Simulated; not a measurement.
The first iterations of a band of FH3Si + H4OSi (11 atoms, charge 0, multiplicity 1).

These are results of RKS PBE0-D4/def2-SVP, not measurements.

| Item | Value |
| --- | --- |
| movable images | 5 |
| climbing image | yes |
| spring | 5.0 eV/Å² |
| optimiser | quadratic models (default) |
| start path | through a guess of the saddle point |
| force threshold | 0.05 eV/Å |
| iteration limit | 60 |
| end points | relaxed |

First end point:

```xyz
11
Properties=species:S:1:pos:R:3
Si 0.547 0.071 -0.160
H 0.143 -1.355 -0.062
H 2.007 0.208 0.104
F -0.210 0.917 1.029
H 0.199 0.673 -1.472
O -2.515 0.165 -0.147
Si -3.430 -1.116 0.403
H -2.617 -2.060 1.236
H -4.592 -0.657 1.229
H -3.930 -1.825 -0.806
H -2.067 0.701 0.522
```

Last end point:

```xyz
11
Properties=species:S:1:pos:R:3
Si -0.032 -0.287 -0.634
H -1.404 1.680 1.909
H 1.192 -0.643 0.124
F -0.421 1.249 -0.269
H 0.161 -0.347 -2.105
O -1.259 -1.264 -0.172
Si -2.887 -1.520 0.055
H -3.103 -2.985 0.208
H -3.347 -0.810 1.282
H -3.654 -1.023 -1.126
H -1.711 1.671 2.606
```

| iteration | highest image above the first end (eV) | largest band force component (eV/Å) |
| --- | --- | --- |
| 1 | 12.687 | 26.264 |
| 2 | 3.957 | 11.303 |
| 3 | 2.185 | 11.497 |
| 4 | 1.315 | 3.537 |
| 5 | 1.270 | 5.571 |
| 6 | 0.815 | 0.691 |
| 7 | 0.618 | 0.667 |
| 8 | 0.434 | 0.535 |
| 9 | 0.289 | 1.239 |
| 10 | 0.235 | 0.417 |
| 11 | 0.257 | 0.451 |
| 12 | 0.277 | 0.482 |

Question: Does the band converge within its limit, and where does its top end?

Answer: The run converged. It ended after 37 iterations with the highest image 1.194 eV above the first end. Neighbouring images differ by up to 1.9 eV, so the band resolves the path poorly. A vibrational analysis at the climbing image gives one clearly imaginary mode, 1163i cm⁻¹: a first-order saddle point. The orbitals stay closed-shell, which can raise the energy where a bond breaks towards radicals; this wasn't checked here.

Run time: 5.3 min on 2 threads of Arm Neoverse V2 (shared host), peak memory 0.21 GiB.
